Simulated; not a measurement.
Reactions of C2H8N2Si (`C=N[SiH2]NC`).

Calculated with an electronic-structure code (gas phase, PBE0-D4/def2-TZVP geometries, no zero-point term in ΔE). CCSD(T)/CBS is the MP2 limit (def2-TZVPP, def2-QZVPP) plus CCSD(T) − MP2 in def2-TZVPP, frozen cores. This one scheme is used for every species, atoms too. Open shells (•) are unrestricted, without spin–orbit coupling. Spin–orbit coupling would lower the free atoms: a little for C, Si. Elements past krypton have def2 core potentials. Bonds to Sb, W are less sure, by a few kJ/mol each and by 10 to 20 or more in all where they break to atoms, as the def2 sets lack core-valence functions. One conformer a species, not always the lowest.

```tsv
reaction	CCSD(T)/CBS(def2) (kcal/mol)
`C=N[SiH2]NC` + NH₃ → `CN[SiH2]N` + `C=N`	?
`C=N[SiH2]NC` + `[OH][W]([F])(=[S])=[S]` → `C[O][W]([F])(=[S])=[S]` + `C=N[SiH2]N`	?
`C=N[SiH2]NC` + H₂O → `CN[SiH2]O` + `C=N`	-13.6
`C=N[SiH2]NC` → 2 C• + 8 H• + 2 N• + Si•	1139.9
`C=N[SiH2]NC` + stibine → `C=N[SiH2][SbH2]` + CH₃NH₂	4.7
`C=N[SiH2]NC` + HCl → `C=N[SiH2]Cl` + CH₃NH₂	-11.9
`C=N[SiH2]NC` + `BN` → `BN[SiH2]NC` + `C=N`	?
`C=N[SiH2]NC` → `C=N[SiH2]N` + `[CH2]` (triplet)	94.5
`C=N[SiH2]NC` + H₂S → `C=N[SiH2]S` + CH₃NH₂	-0.4
`C=N[SiH2]NC` + `BN[SiH2][SiH3]` → `BN(C)[SiH2][SiH3]` + `C=N[SiH2]N`	-2.8
```

Task: Fill in the missing values. (An estimate is asked.)

Result: the program gave: `C=N[SiH2]NC` + NH₃ → `CN[SiH2]N` + `C=N`: -2.9 kcal/mol; `C=N[SiH2]NC` + `[OH][W]([F])(=[S])=[S]` → `C[O][W]([F])(=[S])=[S]` + `C=N[SiH2]N`: -0.2 kcal/mol; `C=N[SiH2]NC` + `BN` → `BN[SiH2]NC` + `C=N`: -2.4 kcal/mol.

Largest T1 diagnostic: 0.022, for `[OH][W]([F])(=[S])=[S]`.

Wall-clock times of runs on species here (2 to 15 atoms): PBE0-D4/def2-TZVPP single point (21 runs), 0.2 to 4.6 s each; MP2/def2-QZVPP single point (13 runs), 4.9 to 40 s each; PBE0-D4/def2-TZVP relaxation (21 runs), 0.6 to 66 s each; CCSD(T)/def2-TZVPP single point (21 runs), 0.25 s to 18 min each. They ran on 2 to 8 threads of various AMD EPYC, Arm Neoverse and Intel Xeon processors (where recorded). Some hosts were shared with other jobs. The program was a development build.
